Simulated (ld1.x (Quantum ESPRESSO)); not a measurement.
Building the TM potential for radon (PBE, scalar-relativistic).

ld1.x (Quantum ESPRESSO) 7.5 input, shortened:

```
&input
   title='Rn', zed=86., rel=1, dft='PBE', iswitch=3,
   config='[Rn] 5f-2'
 /
 &inputp
   pseudotype=2, tm=.true., lloc=-1, rcloc=1.35,
   nlcc=.false.
 /
4
5S  1  0   2.00   0.00  0.75  0.75  0.0
5P  2  1   6.00   0.00  1.40  1.40  0.0
5D  3  2  10.00   0.00  1.80  1.80  0.0
5F  4  3  -2.00   0.10  1.40  1.40  0.0
 &test
   configts(1)='5s2 5p6 5d10 6s2 6p6'
 /
```

Occupied shells without a wave of their own: 6p, 6s. They enter only through the test configuration that unscreens the potential.

All-electron outer shells of the reference configuration (PBE, scalar-relativistic, ld1.x):

| shell | level (eV) | outermost node (bohr) | outermost maximum (bohr) |
| --- | --- | --- | --- |
| 4d | -519.33 | 0.18 | 0.36 |
| 4f | -216.66 | – | 0.32 |
| 5s | -201.65 | 0.42 | 0.72 |
| 5p | -127.78 | 0.45 | 0.81 |
| 5d | -46.27 | 0.48 | 0.94 |
| 6s | -21.88 | 0.90 | 1.64 |
| 6p | -7.71 | 1.04 | 2.06 |

Question: Does the generator finish with these settings?

Answer: No. ld1.x (Quantum ESPRESSO) 7.5 stopped with "run_pseudo: Errors in PS-KS equation": the pseudo-atom solver did not find the valence states with the expected number of nodes, which is the usual sign of a ghost state. Before that it printed "Warning: n=2, l=0 expected 1 nodes, found 2".

The run behind this lasted 1.1 s of wall time on one thread (processor not recorded).
